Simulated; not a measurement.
Compare A (`COB([SiH3])I`) with its isomer B (`CB(O)[SiH2]I`).

Gas-phase electronic energies from the program, PBE0-D4/def2-TZVP geometries. CCSD(T)/CBS is the MP2 limit (def2-TZVPP, def2-QZVPP) plus CCSD(T) − MP2 in def2-TZVPP, frozen cores. Functionals use def2-TZVPP. B3LYP here is the variant with VWN-RPA as its local correlation; programs differ in this. Elements past krypton have def2 core potentials. For I outer-core shells are correlated without core-valence functions, which leaves a few kJ/mol of doubt a bond. One conformer a species, not always the lowest.

Task: Which is lower in electronic energy at CCSD(T)/CBS, and by how much? (An estimate is asked.)

Result: The calculation gave: B, by 117.1 kJ/mol.

Task: Give E(B) − E(A) in kJ/mol with ωB97M-V, CCSD/def2-TZVPP, B3LYP, HF/def2-TZVPP, MP2/def2-TZVPP, PBE0-D4, B3LYP-D4. (An estimate is asked.)

Result: the program gave: ωB97M-V -119.6, CCSD/def2-TZVPP -113.2, B3LYP -112.8, HF/def2-TZVPP -115.1, MP2/def2-TZVPP -116.7, PBE0-D4 -120.0, B3LYP-D4 -112.1. None reverses the order clearly.

Largest T1 diagnostic: 0.013.

From PBE to PBE0 (25 % exact exchange), in def2-TZVPP and without D4, E(B) − E(A) moves by −5.3 kJ/mol.

Wall-clock times of runs on species here (11 atoms): PBE0-D4/def2-TZVPP single point (2 runs), 1.9 to 4 s each; CCSD(T)/def2-TZVPP single point (2 runs), 2.2 to 6.7 min each. They ran on 4 threads of Arm Neoverse V1 or Intel Xeon Platinum 8559C. The hosts were shared, and the program was a development build.
